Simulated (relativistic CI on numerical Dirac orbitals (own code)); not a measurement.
**One change at a time: Og⁸²⁺**

Base calculation: Dirac-Coulomb-Breit CI, KLI orbitals optimised for each configuration, QED by a radiative potential, unscaled Slater integrals.

Configurations in the expansion (outside the closed core [Ar] 3d10): 4s2.4p6, 4s2.4p5.4d, 4s2.4p5.4f, 4s.4p6.4d, 4s.4p6.4f, 4s2.4p5.5s, 4s2.4p5.5p, 4p6.4d.4f, 4s2.4p5.5d, 4s.4p6.5s, 4s2.4p5.5f, 4s2.4p5.5g, 4s.4p6.5p, 4s2.4p5.6s, 4s.4p6.5d, 4p6.4f.5s, 4s2.4p5.6p, 4s.4p6.5f, 4s2.4p5.6d, 4s.4p6.5g, 4s2.4p5.6f, 4p6.4d2, 4p5.4d3, 4p5.4d2.4f, 4p5.4d2.5s, 4p5.4d2.5p, 4p6.4f2, 4p5.4d.4f2, 4p5.4f3, 4p5.4f2.5s, 4p5.4f2.5p, 4p6.4d.5s, 4p5.4d.4f.5s, 4p5.4d.5s2, 4p5.4d.5s.5p. Double excitations out of closed p, d and f shells are left out; levels of such configurations are missing from the list, as are those of other unlisted configurations, and high levels can miss mixing partners. These lack a partner that the ground configuration has and come out too high: 4s2.4p5.5d, 4s2.4p5.5f, 4s2.4p5.5g, 4s2.4p5.6s, 4s2.4p5.6p.

The lowest level and the first level of each name with at least 55 % of one term (blank where a level has no safe partner in the second run):

```tsv
Level	Base (eV)	Shift (eV)
4s2.4p6 1S_0	0.00	0.00
4s2.4p5.4d 3P°_0	317.03	-0.89
4s2.4p5.4d 3P°_1	329.52	-0.88
4s2.4p5.4d 3F°_4	537.85	-0.62
4s2.4p5.4d 3D°_3	552.88	-0.87
4s2.4p5.4d 1P°_1	587.09	-0.81
4s2.4p5.4f 3D_1	912.16	-0.18
4s2.4p5.4f 3G_5	986.66	-0.81
4s2.4p5.4f 3F_4	999.98	-0.89
4s2.4p5.4f 1D_2	1000.19	-0.70
4s2.4p5.4d 3F°_2	1612.91	-0.34
4s.4p6.4d 3D_1	1870.26	
4s.4p6.4d 3D_2	1877.85	
4s.4p6.4d 3D_3	2081.92	
4s.4p6.4d 1D_2	2097.47	
4s2.4p5.5s 3P°_2	2129.20	
4s2.4p5.5s 1P°_1	2134.20	
4s2.4p5.4f 3G_3	2205.34	-0.85
4s.4p6.4f 3F°_2	2461.83	
4s.4p6.4f 3F°_3	2466.16	
4s.4p6.4f 3F°_4	2530.94	
4s.4p6.4f 1F°_3	2539.13
```

At this charge energies of transitions that change n are usually good to better than 1 %, and those within a shell (Δn = 0) to a few per cent.

(1) One thing was changed in a second run, which moved the levels as shown. Which?
A. QED terms removed
B. only the first 3 configurations
C. one mean potential for all configurations
D. Breit term removed

Results:

(1) B. Only the first 3 configurations. With fewer configurations the levels that remain lose their mixing partners.

LS names give the leading component of a level, which can be under half, so a name can repeat, a term be missing and a line seem to break the LS rules.

Timing: of two timed runs behind this, the shorter took 0.13 s of wall time and the longer 4.1 s, on one thread of AMD EPYC 7R13 (Zen 3). The hosts were shared with other jobs, which can slow a run.
